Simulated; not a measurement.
C₂₂H₆₁O₂₀Sn₁₂²⁺ (relaxed from a model of [(RSn)12O14(OH)6]2+, R = Et, whose bonding it doesn't keep). Total charge 2; doublet. Geometry PBE-D4/def2-SVP; atoms count from 1.

```xyz
115

Sn    2.908    1.782    1.858
Sn    1.649   -1.119    3.136
Sn   -0.191    1.734    3.287
Sn    0.560   -3.045    0.616
Sn   -2.514    1.693    0.866
Sn    2.639    1.790   -1.509
Sn    0.046    3.425   -0.261
Sn    3.128   -1.326   -0.513
Sn   -2.023   -1.413    1.855
Sn   -2.317   -1.421   -1.495
Sn   -1.056    1.484   -2.768
Sn    0.785   -1.371   -2.917
O     1.127    0.624    2.042
O     2.028    2.908    0.218
O     3.500    0.642    0.101
O     2.315   -2.019    1.288
O    -0.125   -2.078    2.404
O    -0.826    2.837    1.537
O    -1.823    0.556    2.536
O     1.446   -2.482   -1.183
O    -1.405   -2.516    0.125
O    -1.715    2.408   -0.931
O    -2.867   -0.265    0.241
O     0.727    2.438   -2.035
O     2.414   -0.184   -2.165
O    -0.539   -0.264   -1.667
O     3.433    0.175    3.273
O     1.721    2.823    3.395
O     0.422    0.043    4.540
O    -2.821    0.193   -2.883
O    -1.114   -2.451   -3.004
O     0.174    0.321   -4.167
C     2.369   -2.628    4.525
C     2.555   -2.115    5.948
C    -1.237    2.886    4.804
C    -1.371    4.367    4.473
C     0.632   -5.172    0.991
C    -0.532   -5.628    1.869
C    -4.316    2.807    1.295
C    -4.179    4.278    0.908
C     4.229    2.719   -2.641
C     5.422    1.780   -2.802
C    -0.043    5.554   -0.629
C     1.097    6.017   -1.532
C     4.927   -2.448   -0.937
C     4.749   -3.936   -0.643
C    -3.636   -2.362    2.934
C    -4.877   -1.474    2.984
C    -4.133   -2.588   -1.735
C    -4.550   -2.780   -3.188
C    -1.759    2.992   -4.163
C    -1.970    2.466   -5.579
C     1.845   -2.515   -4.430
C     1.838   -4.018   -4.181
H     4.341   -0.182    3.332
H     1.785    3.787    3.540
H     0.814    0.246    5.411
H    -3.724    0.555   -2.952
H    -1.153   -3.419   -3.125
H    -0.222    0.115   -5.036
H     1.619   -3.442    4.458
H     3.312   -2.996    4.072
H     2.975   -2.911    6.598
H     3.254   -1.255    5.995
H     1.593   -1.806    6.405
H    -2.217    2.374    4.890
H    -0.682    2.709    5.747
H    -1.944    4.892    5.266
H    -0.386    4.873    4.404
H    -1.896    4.534    3.512
H     0.637   -5.655   -0.007
H     1.622   -5.352    1.457
H    -0.469   -6.720    2.053
H    -0.529   -5.124    2.857
H    -1.512   -5.429    1.391
H    -5.127    2.289    0.745
H    -4.499    2.659    2.379
H    -5.120    4.823    1.128
H    -3.369    4.783    1.473
H    -3.967    4.406   -0.172
H     3.769    3.007   -3.607
H     4.477    3.648   -2.090
H     6.224    2.280   -3.383
H     5.856    1.488   -1.825
H     5.149    0.854   -3.346
H    -1.045    5.729   -1.069
H    -0.025    6.032    0.372
H     1.025    7.110   -1.710
H     2.090    5.822   -1.079
H     1.073    5.519   -2.522
H     5.156   -2.240   -2.002
H     5.722   -1.977   -0.325
H     5.689   -4.484   -0.859
H     4.495   -4.121    0.420
H     3.953   -4.391   -1.266
H    -3.812   -3.325    2.412
H    -3.225   -2.590    3.937
H    -5.690   -1.984    3.540
H    -4.676   -0.514    3.502
H    -5.263   -1.239    1.972
H    -3.918   -3.545   -1.218
H    -4.894   -2.048   -1.135
H    -5.479   -3.384   -3.252
H    -4.747   -1.816   -3.698
H    -3.773   -3.304   -3.780
H    -2.691    3.381   -3.706
H    -0.997    3.795   -4.116
H    -2.391    3.259   -6.232
H    -1.018    2.141   -6.046
H    -2.679    1.613   -5.607
H     1.380   -2.240   -5.398
H     2.867   -2.083   -4.419
H     2.437   -4.545   -4.953
H     2.262   -4.277   -3.191
H     0.815   -4.446   -4.229
```

In the def2 sets Sn takes a core potential; there is no spin–orbit coupling. Single mean-field runs in def2-SVP are fitted with def2-universal-jkfit.

Question: Estimate the Mulliken populations of the heavy atoms from the PBE0/def2-SVP orbitals of the program.

Answer: 
```
atom  charge (e)  spin (α − β)
 Sn1        1.15          0.60
 Sn2        1.23          0.00
 Sn3        1.23          0.00
 Sn4        1.18          0.00
 Sn5        1.18          0.00
 Sn6        1.20         -0.01
 Sn7        1.17          0.01
 Sn8        1.17          0.01
 Sn9        1.20          0.00
Sn10        1.25          0.00
Sn11        1.23          0.00
Sn12        1.24          0.00
 O13       -0.78          0.01
 O14       -0.74          0.07
 O15       -0.74          0.07
 O16       -0.76          0.00
 O17       -0.76          0.00
 O18       -0.76          0.00
 O19       -0.76          0.00
 O20       -0.76          0.00
 O21       -0.76          0.00
 O22       -0.76          0.00
 O23       -0.76          0.00
 O24       -0.76          0.01
 O25       -0.76          0.01
 O26       -0.77          0.00
 O27       -0.53          0.09
 O28       -0.53          0.09
 O29       -0.54          0.00
 O30       -0.55          0.00
 O31       -0.55          0.00
 O32       -0.54          0.00
 C33       -0.32          0.01
 C34       -0.11          0.00
 C35       -0.32          0.01
 C36       -0.10          0.00
 C37       -0.32          0.00
 C38       -0.11          0.00
 C39       -0.32          0.00
 C40       -0.12          0.00
 C41       -0.32          0.01
 C42       -0.11          0.00
 C43       -0.32          0.01
 C44       -0.11          0.00
 C45       -0.32          0.01
 C46       -0.12          0.00
 C47       -0.32          0.00
 C48       -0.11          0.00
 C49       -0.33          0.00
 C50       -0.08          0.00
 C51       -0.32          0.00
 C52       -0.11          0.00
 C53       -0.32          0.00
 C54       -0.11          0.00
```
Mulliken values depend strongly on the basis.

Question: Where does the spin sit?

Answer: Summed by element: Sn 0.61, O 0.35, C 0.04, H 0.00, of 1 unpaired in all. Largest on single atoms: Sn1 0.60, O27 0.09, O28 0.09.

Question: And the Mayer bond orders between heavy atoms (over 0.3, the first 40 of 76)?

Answer: Sn1–O13 0.55 (2.13 Å); Sn1–O14 0.52 (2.18 Å); Sn1–O15 0.52 (2.18 Å); Sn1–O27 0.53 (2.21 Å); Sn1–O28 0.52 (2.20 Å); Sn2–O13 0.52 (2.12 Å); Sn2–O16 0.52 (2.16 Å); Sn2–O17 0.53 (2.15 Å); Sn2–O27 0.48 (2.21 Å); Sn2–O29 0.51 (2.20 Å); Sn2–C33 0.90 (2.17 Å); Sn3–O13 0.51 (2.13 Å); Sn3–O18 0.50 (2.16 Å); Sn3–O19 0.53 (2.15 Å); Sn3–O28 0.50 (2.20 Å); Sn3–O29 0.52 (2.19 Å); Sn3–C35 0.89 (2.17 Å); Sn4–O16 0.59 (2.14 Å); Sn4–O17 0.57 (2.14 Å); Sn4–O20 0.66 (2.08 Å); Sn4–O21 0.64 (2.09 Å); Sn4–C37 0.93 (2.16 Å); Sn5–O18 0.57 (2.15 Å); Sn5–O19 0.59 (2.13 Å); Sn5–O22 0.64 (2.09 Å); Sn5–O23 0.66 (2.09 Å); Sn5–C39 0.93 (2.16 Å); Sn6–O14 0.59 (2.15 Å); Sn6–O15 0.57 (2.16 Å); Sn6–O24 0.65 (2.09 Å); Sn6–O25 0.63 (2.09 Å); Sn6–C41 0.93 (2.16 Å); Sn7–O14 0.64 (2.10 Å); Sn7–O18 0.66 (2.08 Å); Sn7–O22 0.58 (2.14 Å); Sn7–O24 0.57 (2.14 Å); Sn7–C43 0.92 (2.16 Å); Sn8–O15 0.65 (2.10 Å); Sn8–O16 0.64 (2.09 Å); Sn8–O20 0.57 (2.15 Å).
